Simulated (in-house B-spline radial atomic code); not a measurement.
## Cm V (Cm4+): [Ar] 3d10 4s1 4p6 4d10 4f14 5s2 5p6 (5d3/2)4 (5d5/2)5 5f8 6s2 6p6 (with a hole in an inner shell)

Level of theory: Dirac-Hartree-Fock, average of the jj configuration, Fermi nucleus of rms radius 5.81532 fm; calculated with a B-spline radial code for spherical atoms.

Effective charges: Z_r = [3n² - l(l+1)]/(2<r>) from the radius, Z_e = n√(-2ε) from the energy, and Slater's rules. Values are occupation-weighted means over j. An effective charge above Z reflects the relativistic contraction of the inner shells.

| shell | electrons | ε (eV) | <r> (bohr) | Z_r | Z_e | Slater |
| --- | --- | --- | --- | --- | --- | --- |
| 1s | 2 | -129300 | 0.01281 | 117.12 | 97.49 | 95.70 |
| 2s | 2 | -24816 | 0.05288 | 113.46 | 85.42 | 91.85 |
| 2p | 6 | -20782 | 0.04977 | 100.47 | 78.17 | 91.85 |
| 3s | 2 | -6497.6 | 0.1379 | 97.89 | 65.56 | 84.75 |
| 3p | 6 | -5358.3 | 0.142 | 88.03 | 59.54 | 84.75 |
| 3d | 10 | -4236.3 | 0.1312 | 80.04 | 52.94 | 74.85 |
| 4s | 1 | -1800.3 | 0.2987 | 80.35 | 46.01 | 68.60 |
| 4p | 6 | -1406.6 | 0.3194 | 72.01 | 40.67 | 68.60 |
| 4d | 10 | -987.08 | 0.3326 | 63.15 | 34.07 | 57.85 |
| 4f | 14 | -576.94 | 0.324 | 55.56 | 26.05 | 46.45 |
| 5s | 2 | -461.27 | 0.6111 | 61.36 | 29.11 | 39.20 |
| 5p | 6 | -334.17 | 0.6814 | 53.57 | 24.78 | 39.20 |
| 5d | 9 | -187.85 | 0.7906 | 43.64 | 18.58 | 26.20 |
| 6s | 2 | -107.64 | 1.327 | 40.68 | 16.88 | 13.30 |
| 6p | 6 | -71.973 | 1.575 | 33.66 | 13.80 | 13.30 |
| 5f | 8 | -57.068 | 1.087 | 28.97 | 10.24 | 17.55 |

The least bound orbital is 5f7/2 at -55.91 eV, while the most diffuse is 6p3/2 (<r> = 1.642 bohr against 1.1 bohr): energy order and size order differ. The part-filled 4s shell lies below the filled 6p shell in orbital energy.

For the 1s electron the small component carries 14.1 % of the norm, the zero-frequency Breit interaction raises the level by 593 eV, self-energy by 417.3 eV, and vacuum polarisation lowers it by 111 eV.

Run time: the calculation behind this took 1.8 s (wall time) on one thread (processor not recorded).
